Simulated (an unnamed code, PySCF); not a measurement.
Al2(mu-F)2(Cl)4 (Al₂Cl₄F₂), SMILES [Al]([F])([Cl])[Cl].[Al]([Cl])([Cl])[F] (of the two monomers; the molecule is their bridged dimer), neutral, multiplicity 1. Atoms are numbered in the order given.

```xyz
8

Al     1.4050    -0.0006     0.0000
Al    -1.4050     0.0006     0.0000
F     -0.0005    -1.1723     0.0000
Cl     2.3669    -0.0011     1.8446
Cl     2.3669    -0.0011    -1.8446
F      0.0005     1.1723     0.0000
Cl    -2.3669     0.0011     1.8446
Cl    -2.3669     0.0011    -1.8446
```
Charge 0, spin multiplicity 1.

Geometry: B3LYP-D3(BJ)/def2-SVP. The isomer is the one that the SMILES or the coordinates give; other isomers of the formula were not compared.

Two levels are set side by side: PBE-D3(BJ)/def2-SVP (unnamed code) and B3LYP-D3(BJ)/def2-SVP (unnamed code). Each level has its own optimised geometry; the coordinates shown are those of the second. Frequencies come from the Hessian of PySCF at each geometry. Differences are taken from unrounded values.

| quantity | B3LYP-D3(BJ) | PBE-D3(BJ) | PBE-D3(BJ) minus B3LYP-D3(BJ) |
|---|---|---|---|
| mean bond length (Å) | 2.050 | 2.061 | 0.011 |
| bond Al1–Al2 (Å) | 2.810 | 2.819 | 0.009 |
| bond Al1–F3 (Å) | 1.830 | 1.844 | 0.014 |
| bond Al1–Cl4 (Å) | 2.080 | 2.088 | 0.008 |
| bond Al1–Cl5 (Å) | 2.080 | 2.088 | 0.008 |
| bond Al1–F6 (Å) | 1.830 | 1.844 | 0.014 |
| bond Al2–F3 (Å) | 1.830 | 1.844 | 0.014 |
| bond Al2–F6 (Å) | 1.830 | 1.844 | 0.014 |
| bond Al2–Cl7 (Å) | 2.080 | 2.088 | 0.008 |
| bond Al2–Cl8 (Å) | 2.080 | 2.088 | 0.008 |
| highest harmonic wavenumber (cm⁻¹) | 666 | 653 | -13 |
| mean harmonic wavenumber (cm⁻¹) | 338 | 329 | -10 |
| zero-point energy (kcal/mol) | 8.71 | 8.46 | -0.25 |

Exact exchange shortens and stiffens bonds; PBE has none. Differences between two approximate levels are no errors against the true value.
